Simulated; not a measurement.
GaCl2(tBu) (C₄H₉Cl₂Ga). Total charge 0; singlet. Geometry PBE0-D4/def2-SVP, basis def2-TZVP.

```
run  HOMO (eV)  LUMO (eV)
  A      -9.14      -0.26
  B      -7.84      -1.18
  C      -9.95       0.53
  D      -6.93      -1.76
  E      -6.70      -1.96
```

Q: The runs used CAM-B3LYP, PBE, PBE0, r2SCAN, ωB97M-V. Estimate which is which.

A: A CAM-B3LYP (range-separated); B PBE0 (25 % exact exchange); C ωB97M-V (range-separated); D r2SCAN (0 % exact exchange); E PBE (0 % exact exchange). Exact exchange lowers occupied and raises empty levels; among semilocal functionals meta-GGAs tend to open the gap a little, and such runs are hard to tell apart. The gap grows from 4.74 eV (PBE) to 10.48 eV (ωB97M-V).

Cost: 5 timed runs behind this (inputs of 16 atoms) needed 8.5 to 41 s of wall time each (median 22 s), on 4 threads of Intel Xeon at 2.5 GHz. The hosts were shared, and the program was a development build.
